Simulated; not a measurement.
A made-up structure of C$_{2}$H$_{4}$OSi, closed shell:

O1  (2.175, 2.109, -0.418)
C2  (-0.941, -0.990, 0.261)
C3  (0.471, -0.029, 0.411)
Si4  (0.747, 1.067, -0.498)
H5  (-0.229, 1.280, -1.507)
H6  (1.207, -0.206, 1.190)
H7  (-1.163, -1.796, 0.913)
H8  (-1.656, -0.813, -0.501)
(Å)

It is relaxed with PBE-D4/def2-SVP and then PBE0-D4/def2-TZVP. Atoms count as bonded within 1.22 times the sum of their covalent radii (H–H: 0.88 Å). The end point is not checked to be a true minimum.

Q: Does its bonding change? (Judge from chemistry; the calculation decides.)

A: Computed: No: no bond forms or breaks.

Where it ends: The first stage lowers the energy by 5.67 eV in 7 steps. It ends as C₂H₄OSi (C=C[SiH]=O):
```
8
angstrom
O 2.0036 2.0773 -0.5241
C -0.7625 -0.8883 0.3005
C 0.3682 -0.2175 0.5229
Si 0.7811 1.1810 -0.5878
H -0.3001 1.3155 -1.6024
H 1.0229 -0.4978 1.3426
H -1.0747 -1.7277 0.9151
H -1.4295 -0.6207 -0.5161
```

For scale, one of the runs: PBE0-D4/def2-TZVP relaxation, 154 basis functions, launched by `dft run in.yaml --threads 2 --pin off --events-out ev --progress --plain --max-ram 4352MiB`. The run took about 28 s on 2 CPU threads of an Arm Neoverse V1 (shared host).
